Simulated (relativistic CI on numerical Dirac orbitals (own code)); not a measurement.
# What each ingredient does to the levels of Es64+

Base calculation: Dirac-Coulomb-Breit CI, separate exchange-only KLI orbitals for each configuration, model QED, unscaled Slater integrals.

Configuration list (outside the closed core [Ar] 3d10): 4s2 4p5, 4s2 4p4 4d, 4s 4p6, 4s2 4p4 4f, 4s 4p5 4d, 4s 4p5 4f, 4s2 4p3 4d 4f, 4s 4p4 4d2, 4p6 4d, 4p6 4f, 4s 4p4 4f2, 4s2 4p4 5s, 4p5 4d 4f, 4s2 4p3 4f 5s, 4s2 4p4 5p, 4s 4p4 4d 5s, 4p6 5s, 4s2 4p4 5d, 4s 4p5 5s, 4s2 4p4 5f, 4s2 4p4 5g, 4s 4p5 5p, 4p5 4f 5s, 4s 4p5 5d, 4s2 4p4 6s, 4s 4p5 5f, 4s2 4p4 6p, 4s2 4p3 4d2, 4s2 4p2 4d3, 4s2 4p2 4d2 4f, 4s 4p3 4d3, 4s 4p3 4d2 4f, 4s2 4p2 4d2 5s, 4p5 4d2, 4p4 4d3, 4p4 4d2 4f, 4p4 4d2 5s, 4p5 4d 5s, 4p4 4d 4f 5s, 4p4 4d 5s2, 4s2 4p3 5s2, 4s2 4p2 4d 5s2, 4s2 4p2 4f 5s2, 4s 4p3 4d 5s2, 4s 4p3 4f 5s2. Double excitations out of closed p, d and f shells are left out; levels of such configurations are missing from the list, as are those of other unlisted configurations, and high levels can miss mixing partners. These lack a partner that the ground configuration has and come out too high: 4s2 4p4 5p, 4s2 4p4 5d, 4s 4p5 5s, 4s2 4p4 5f, 4s2 4p4 5g.

Variants: (1) P86 correlation estimate; (2) configuration mixing switched off. Shifts of the energy above 4s2 4p5 2P°_3/2, in eV, for the lowest level and the first level of each name with at least 55 % of one term (blank where a level changes its place among those of its configuration and J or its character, or is not in the variant):

| Level | Base | Δ(1) | Δ(2) |
| --- | --- | --- | --- |
| 4s2 4p5 2P°_3/2 | 0.000 | 0.000 | 0.000 |
| 4s2 4p4 4d 2D_3/2 | 262.493 | +0.241 | +0.154 |
| 4s2 4p4 4d 4F_9/2 | 334.421 | +0.241 | -0.577 |
| 4s2 4p4 4d 2P_1/2 | 341.106 | +0.241 | +1.764 |
| 4s2 4p4 4d 2D_5/2 | 354.490 | +0.242 | +0.055 |
| 4s2 4p5 2P°_1/2 | 456.074 | +0.006 | +1.656 |
| 4s 4p6 2S_1/2 | 639.814 | +0.070 | +13.069 |
| 4s2 4p4 4f 4G°_11/2 | 653.639 | +1.850 | +1.360 |
| 4s2 4p4 4f 2F°_7/2 | 663.180 | +1.824 | +0.991 |
| 4s2 4p4 4d 4D_1/2 | 690.023 | +0.242 | +0.515 |
| 4s2 4p4 4d 2G_7/2 | 704.084 | +0.247 | +1.266 |

At this charge energies of transitions that change n are usually good to better than 1 %, and those within a shell (Δn = 0) to a few per cent.

Ionisation energy from the two ground configurations alone: base 4535.73 eV; P86 correlation estimate 4537.74 eV. The NIST ASD value (theoretical) is 4537 eV.

LS names give the leading component of a level, which can be under half, so a name can repeat, a term be missing and a line seem to break the LS rules.

Cost: 3 timed runs behind this took 22 to 24 s of wall time each, on one thread of Intel Xeon Platinum 8375C (Ice Lake). The hosts were shared with other jobs, which can slow a run.
